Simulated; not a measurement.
The numbers below are computed, except where a source is named.
All-electron atom: the zirconium ion Zr4+ in [Kr].

Level of theory: Dirac Kohn-Sham, BLYP, spin-unpolarised, spherical densities, finite nucleus; Fermi nuclear charge, rms radius 4.2694 fm (a radial shooting solver on a logarithmic mesh with Libxc functionals).

Energy parts (hartree):
part                       energy
total                 -3596.60311
kinetic                3717.06642
electron-nucleus      -8622.78942
Hartree                1422.54138
exchange-correlation   -113.42149

Orbitals (lengths in bohr, moments of r in powers of bohr; r(max) is where P^2 peaks; r(90%) holds 90 % of the orbital's charge):
| orbital | occ. | eigenvalue (hartree) | <1/r> | r(max) | r(90%) | <r^2> |
|---|---|---|---|---|---|---|
| 1s1/2 | 2 | -656.4612 | 41.26 | 0.02414 | 0.0664 | 0.001852 |
| 2s1/2 | 2 | -92.31025 | 9.341 | 0.1371 | 0.251 | 0.03111 |
| 2p1/2 | 2 | -84.64671 | 9.316 | 0.1069 | 0.227 | 0.02359 |
| 2p3/2 | 4 | -81.48965 | 8.913 | 0.1106 | 0.233 | 0.02498 |
| 3s1/2 | 2 | -16.42710 | 3.161 | 0.4083 | 0.679 | 0.2410 |
| 3p1/2 | 2 | -13.57528 | 3.057 | 0.3961 | 0.690 | 0.2414 |
| 3p3/2 | 4 | -13.07207 | 2.960 | 0.4052 | 0.705 | 0.2524 |
| 3d3/2 | 4 | -8.04219 | 2.758 | 0.3454 | 0.724 | 0.2451 |
| 3d5/2 | 6 | -7.95016 | 2.733 | 0.3481 | 0.730 | 0.2488 |
| 4s1/2 | 2 | -3.50385 | 1.144 | 1.069 | 1.73 | 1.597 |
| 4p1/2 | 2 | -2.71541 | 1.033 | 1.146 | 1.91 | 1.923 |
| 4p3/2 | 4 | -2.64429 | 1.008 | 1.169 | 1.95 | 2.001 |
| 4d3/2 | 0 | -1.48813 | 0.7594 | 1.441 | 2.62 | 3.427 |
| 4d5/2 | 0 | -1.48015 | 0.7545 | 1.450 | 2.63 | 3.465 |
| 5s1/2 | 0 | -1.24453 | 0.4866 | 2.564 | 3.82 | 8.172 |
| 5p1/2 | 0 | -1.02604 | 0.4380 | 2.862 | 4.27 | 10.17 |
| 5p3/2 | 0 | -1.01063 | 0.4317 | 2.904 | 4.33 | 10.44 |

The highest occupied level is 4p3/2 at -71.955 eV. The density falls to 0.001 e/bohr^3 at r = 2.90 bohr. The electron density at the nucleus is 7.477e+04 e/bohr^3. Summed over all electrons, <r^2> = 19.70 bohr^2, which gives a Langevin (diamagnetic) susceptibility term of -15.6 x 10^-6 cm^3/mol. For comparison, the ionisation energy in NIST's Atomic Spectra Database is 80.35 eV (semi-empirical). In exact Kohn-Sham theory the highest level is minus the ionisation energy, but local and semilocal functionals leave it too shallow, through self-interaction and a potential that decays too fast; potentials with the right tail come closer.

Timing: the run behind this took 0.16 s (wall time) on one thread (processor not recorded).
